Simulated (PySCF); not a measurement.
The numbers are results of M06-2X/def2-TZVP // B3LYP-D3(BJ)/def2-SVP run with PySCF 2.14.0, not measurements. Isolated molecules, 0 K electronic values unless said otherwise. One relaxed conformer stands for a flexible species; it need not be the lowest. Excitations are Tamm–Dancoff values on a coarser integration grid. The basis has no diffuse functions, so Rydberg states are missing or too high.

Reference species (SMILES): `Bc1ccc2ccccc2n1` (neutral, multiplicity 1).

```json
{
  "HOMO": "-7.96 eV",
  "S1–T1 gap (TDA)": "0.48 eV"
}
```

Changed species: `c1ccc2ncccc2c1B`.

### Question
Give the shifts of the HOMO and S1–T1 gap (TDA).

### Answer
the HOMO decreases by 0.17 eV, to -8.13 eV; the S1–T1 gap (TDA) rises by 0.74 eV, to 1.22 eV.
